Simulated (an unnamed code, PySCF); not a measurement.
The unnamed-code input:
Unnamed-code input:
```yaml
crystal:
  periodic: [false, false, false]
  atoms:
    - {symbol: C, position_ang: [2.19090176, -0.87142099, 0.22398018]}
    - {symbol: O, position_ang: [1.08955479, 0.01458566, 0.21356373]}
    - {symbol: Si, position_ang: [-0.45273702, 0.16136378, -0.04972448]}
    - {symbol: C, position_ang: [-0.92834794, 1.93863892, 0.29234479]}
    - {symbol: C, position_ang: [-1.51413006, -1.28016632, -0.61479733]}
    - {symbol: H, position_ang: [2.20341066, -1.48596167, -0.67462738]}
    - {symbol: H, position_ang: [2.13813902, -1.50946644, 1.10565763]}
    - {symbol: H, position_ang: [3.09467653, -0.26486022, 0.26786336]}
    - {symbol: H, position_ang: [-1.37996895, 2.40672912, -0.58092587]}
    - {symbol: H, position_ang: [-1.65873895, 2.00819984, 1.09705599]}
    - {symbol: H, position_ang: [-0.05426394, 2.52734936, 0.57817808]}
    - {symbol: H, position_ang: [-1.41579209, -2.13699941, 0.05622657]}
    - {symbol: H, position_ang: [-1.22447893, -1.62162649, -1.61135523]}
    - {symbol: H, position_ang: [-2.57164617, -1.02145209, -0.65960617]}
basis:
  gaussian:
    orbitals: def2-SVP
hamiltonian:
  xc: {name: BHLYP}
total_charge: 1
accuracy: high
```

### Question
Write the same job for PySCF.

### Answer
This is not unique; one that fits is 
```python
from pyscf import gto, scf, dft

mol = gto.Mole()
mol.atom = '''
    C     2.19090176   -0.87142099    0.22398018
    O     1.08955479    0.01458566    0.21356373
    Si   -0.45273702    0.16136378   -0.04972448
    C    -0.92834794    1.93863892    0.29234479
    C    -1.51413006   -1.28016632   -0.61479733
    H     2.20341066   -1.48596167   -0.67462738
    H     2.13813902   -1.50946644    1.10565763
    H     3.09467653   -0.26486022    0.26786336
    H    -1.37996895    2.40672912   -0.58092587
    H    -1.65873895    2.00819984    1.09705599
    H    -0.05426394    2.52734936    0.57817808
    H    -1.41579209   -2.13699941    0.05622657
    H    -1.22447893   -1.62162649   -1.61135523
    H    -2.57164617   -1.02145209   -0.65960617
'''
mol.basis = 'def2-svp'
mol.charge = 1
mol.verbose = 3
mol.build()

mf = dft.RKS(mol)
mf.xc = 'bhandhlyp'
mf.grids.atom_grid = (99, 590)
mf.grids.prune = None
mf.kernel()
```

Both were run: the unnamed code gave -483.872448 Eh and PySCF -483.872448 Eh, 0.000 mEh apart.
